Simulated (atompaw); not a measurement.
# PBE PAW (atompaw) dataset for S, non-relativistic all-electron reference.

```json
{"Element": "sulfur", "Generator": "atompaw 4.2.0.5", "Type": "PAW", "Functional": "PBE", "Relativity": "non-relativistic", "Frozen core": "[Ne]", "Valence charge": "6", "Reference configuration": "3s1.5 3p4.5", "Partial waves": "3s (bound): rc 1.85 bohr; 3s channel at 0.15 Ry: rc 1.85 bohr; 3p (bound): rc 1.85 bohr; 3p channel at 2.15 Ry: rc 1.85 bohr", "Local potential": "troulliermartins scheme with l = 2 at 0.5 Ry, radius 1.70 bohr", "Core correction": "smooth core density matched at 1.05 bohr", "Augmentation charge": "sinc compensation charge, radius 1.60 bohr; PAW radius 1.85 bohr; waves and projectors: modrrkj vanderbiltortho"}
```

**Question.** Does the generator finish with these settings?

**Answer.** No. atompaw 4.2.0.5 stopped with "atompaw: The overlap operator has at least one negative eigenvalue!": the overlap operator built from these waves and projectors is not positive definite.

Timing: the atompaw run behind this lasted 0.17 s of wall time on one thread (processor not recorded).
